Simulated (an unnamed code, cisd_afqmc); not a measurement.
Species: SiBrF, charge 0, singlet. The singlet is the ground state, as in other dihalosilylenes. SiBrF (SMILES F[Si]Br).
B3LYP-D3(BJ)/def2-TZVP minimum from the unnamed code:
```xyz
3

Si     0.5443     0.7072     1.0111
F      0.9581     1.8784    -0.0122
Br    -0.4641    -0.7659    -0.4013
```

Total energies in def2-SVP, 18 correlated electrons, 20 frozen orbitals. Radicals and triplets start from unrestricted determinants; spin-orbit coupling is neglected. Correlated methods leave the cores frozen (noble-gas shells, and filled d and f shells in the p block). No relativity. AFQMC/CISD: phaseless, guided by CISD from CCSD amplitudes; bars are statistical, one sigma. Outlying blocks are dropped, and bars are widened where a walk drifts. Over all cases where full CI ran beside it in this data, AFQMC minus full CI had a median of +0.1 mEh and passed +0.4 mEh in a tenth of the cases. In this closed-shell singlet the first-order spin-orbit term vanishes. The restricted determinant is stable towards broken spin symmetry.

| method | program | energy (Eh) | minus CCSDT(Q) (mEh) |
|---|---|---|---|
| HF | unnamed code | -2960.36886 | 414.62 |
| MP2 | unnamed code | -2960.74983 | 33.65 |
| CCSD | unnamed code | -2960.77227 | 11.22 |
| CCSD(T) | unnamed code | -2960.78170 | 1.78 |
| CCSDT(Q) | unnamed code | -2960.78349 | 0.00 |
| AFQMC/CISD | cisd_afqmc | -2960.7837 ± 0.0004 | -0.2 ± 0.4 |

Rough core times of the unnamed code's runs on a shared machine: CCSD(T) under 20 s, CCSDT(Q) 40 s.
